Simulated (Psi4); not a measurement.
Approach curve of the dimer F2 ··· F2 (SMILES FF and FF). Monomers: optimised at B3LYP-D3(BJ) (def2-TZVP), held rigid. Orientation: lowest of the rigid-body minima from ten starts at GFN2-xTB. Only R, the distance of the centres of mass, is varied, so the lowest point isn't the relaxed dimer.

Level of theory: Psi4 with SAPT0/jun-cc-pVDZ, frozen core.

Components in kcal/mol:

```csv
R / Å,electrostatics,exchange,induction,dispersion,total
3.03,-1.13,4.46,-0.34,-0.82,2.17
3.24,-0.42,1.81,-0.12,-0.50,0.76
3.49,-0.12,0.61,-0.04,-0.29,0.16
3.66,-0.05,0.29,-0.02,-0.21,0.02
3.86,-0.02,0.12,-0.01,-0.14,-0.05
4.07,-0.01,0.05,0.00,-0.10,-0.06
4.36,0.00,0.01,0.00,-0.06,-0.05
4.70,0.00,0.00,0.00,-0.04,-0.04
5.15,0.00,0.00,0.00,-0.02,-0.02
5.83,0.00,0.00,0.00,-0.01,-0.01
6.88,0.00,0.00,0.00,0.00,0.00
8.16,0.00,0.00,0.00,0.00,0.00
```
